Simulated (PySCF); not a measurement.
# Highest orbital energy against ionisation energy along the halogens

Calculated with PySCF 2.14, no spin-orbit coupling. Each cell gives −ε(HOMO) / ΔSCF in eV; NIST values include spin-orbit coupling, (s) semi-empirical, (t) theoretical.

```json
{"species": "F²⁺ (aug-cc-pwCVTZ, non-relativistic)", "UHF": "63.849 / 62.229", "LDA": "51.581 / 63.155", "PBE": "51.554 / 62.829", "PBE0": "54.801 / 62.907", "r2SCAN": "52.788 / 63.147", "NIST (lowest levels)": "62.708 (s)"}
{"species": "Cl²⁺ (aug-cc-pwCVTZ, non-relativistic)", "UHF": "39.697 / 38.961", "LDA": "33.039 / 39.668", "PBE": "33.104 / 39.582", "PBE0": "34.961 / 39.664", "r2SCAN": "33.767 / 39.830", "NIST (lowest levels)": "39.8 ± 0.11 (s)"}
{"species": "Br²⁺ (aug-cc-pwCVTZ-PP with ECP10MDF, ECP)", "UHF": "35.193 / 34.625", "LDA": "29.365 / 35.174", "PBE": "29.346 / 35.004", "PBE0": "31.018 / 35.138", "r2SCAN": "29.998 / 35.388", "NIST (lowest levels)": "34.871 ± 0.019"}
{"species": "I²⁺ (aug-cc-pwCVTZ-PP with ECP28MDF, ECP)", "UHF": "30.313 / 29.841", "LDA": "25.536 / 30.469", "PBE": "25.473 / 30.267", "PBE0": "26.895 / 30.384", "r2SCAN": "26.004 / 30.563", "NIST (lowest levels)": "29.57 ± 0.025"}
{"species": "At²⁺ (aug-cc-pwCVTZ-PP with ECP60MDF, ECP)", "UHF": "28.653 / 28.219", "LDA": "24.172 / 28.833", "PBE": "24.079 / 28.611", "PBE0": "25.429 / 28.728", "r2SCAN": "24.585 / 28.874", "NIST (lowest levels)": "26.58 ± 0.05 (s)"}
```

Task: How far is −ε(HOMO) from ΔSCF on average for each method, and why?

Result: UHF 0.77 eV; LDA -6.72 eV; PBE -6.55 eV; PBE0 -4.74 eV; r2SCAN -6.13 eV. Hartree-Fock orbital energies lack relaxation and so exceed the ΔSCF value; semilocal functionals have convex E(N) from self-interaction, so their HOMO lies far too high; exact exchange moves hybrids part of the way back.
